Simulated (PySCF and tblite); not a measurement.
Results of a calculation; reference values are marked as such.
System: C6H7NSn, numbered as in [N:1]#[C:2][C:3]1=[CH:4][C@@H:5]([SnH3:6])[CH:7]=[CH:8]1.

Motion: shift of Sn6 from C5 to C7. GFN2-xTB gives an electronic barrier of 7.7 kcal/mol.

Spin–orbit effects of heavy atoms on shieldings are missing.

Problem. What does BP86/pcSseg-1 (def2-TZVP on Sn) + D3(BJ) give on PBE0-D3(BJ)/def2-SVP geometries?

Solution. A barrier of 5.6 kcal/mol, 2.1 below the tight-binding barrier (from unrounded values) and, with GFN2-xTB thermal terms, ΔG‡(298 K) = 4.8 kcal/mol and k = 1.8×10⁹ s⁻¹ (1 equivalent path).

Problem. And the level of the geometries itself, PBE0-D3(BJ)/def2-SVP?

Solution. 5.8 kcal/mol.

Programs: tblite and PySCF.

Time and hardware: the run behind this (15 atoms in its input) took 12 min on one thread of Arm Neoverse N1, with a peak memory of 0.8 GiB. The host was shared, so the time is rough.
